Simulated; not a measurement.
Zn V, 26 electrons, occupied as [Ar] 3d8. Calculated with a radial shooting solver on a logarithmic mesh with Libxc functionals: scalar-relativistic Kohn-Sham, PBE, spin-polarised, spherical densities, finite nucleus; open shells are filled with parallel spins first; Fermi nuclear charge, rms radius 3.9283 fm.

Normalised radial functions P(r) = r R(r), r in bohr:

```
   r/bohr * 2p down, o 3p up, + 4s down (the largest magnitude, 2.17, reaches the edge; | marks zero, & curves that meet)
 0.003642                             &+
 0.004743                             &+
 0.006127                             &+
 0.007978                             o&
  0.01031                             o&
  0.01342                             |o&
  0.01733                             |o&
  0.02239                             |o+ *
  0.02916                             | &   *
  0.03766                             | +o    *
  0.04904                             |+  o       *
  0.06335                             +     o         *
  0.08249                            +|      o            *
   0.1066                           + |       o                *
   0.1387                          +  |       o                  *
   0.1792                          +  |     o                    *
   0.2315                            +| o                    *
   0.3015                        o    |+              *
   0.3894                  o          |   +    *
   0.5071              o              |   *+
    0.655             o               |*  +
   0.8529                 o          +*
    1.102                     o +     *
    1.435                   +     o   *
    1.853                   +        o*
    2.394                     +       &
    3.117                         +   &
    4.026                            +&
    5.243                             &
```

2p down: eigenvalue -1071.5 eV, 0 radial nodes, <r> = 0.198 bohr, 90 % of the charge inside 0.324 bohr. 3p up: eigenvalue -149.70 eV, 1 radial node at r = 0.249 bohr, <r> = 0.696 bohr, 90 % of the charge inside 1.07 bohr. 4s down (empty): eigenvalue -49.133 eV, 3 radial nodes at r = 0.0649, 0.268, 0.817 bohr, <r> = 1.86 bohr, 90 % of the charge inside 2.69 bohr.

Cost: the calculation behind this took 0.15 s (wall time) on one thread of Arm Neoverse V2. The host was shared with other jobs.
